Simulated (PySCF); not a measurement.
**Vibration and rotation of CmAl**

ROHF-CCSD(T) constants of CmAl, decet, about 7.0 electrons in the 5f shell (Mulliken) (Cm ANO-RCC-VDZP, Al ANO-RCC-VDZP; spin-free X2C with a Gaussian nucleus (PySCF 2.14); masses 247.0703 and 26.9815 u):

- ωe: 248.8 cm⁻¹
- ωexe: 0.833 cm⁻¹
- Be: 0.084345 cm⁻¹
- αe: 0.000345 cm⁻¹
- De to Cm (5f7 6d1 7s2) + Al: 1.44 eV

What force constant and bond length do these constants imply?

Reduced mass μred = 24.325 u; k = 5.8918×10⁻⁷·μred·ωe² (u, cm⁻¹, mdyn/Å) = 0.887 mdyn/Å; Re = √(16.8576/(μred·Be)) (u, cm⁻¹, Å) = 2.866 Å.

Estimate the centrifugal constant D from the Kratzer relation and find the Dunham coefficient a1.

D = 4Be³/ωe² = 3.88e-08 cm⁻¹; a1 = −1 − αeωe/(6Be²) = -3.01.

Correlated steps freeze 39 core orbitals. Correlated levels converge slowly with the basis: in double zeta they bind strong bonds too weakly, by up to about 1 eV, and carry superposition errors of some tenths. Spin–orbit coupling is left out, which matters for elements this heavy, above all for dissociation energies. The state is the lowest single determinant that the PBE0 search found; with open d or f shells the true ground state can be another one.
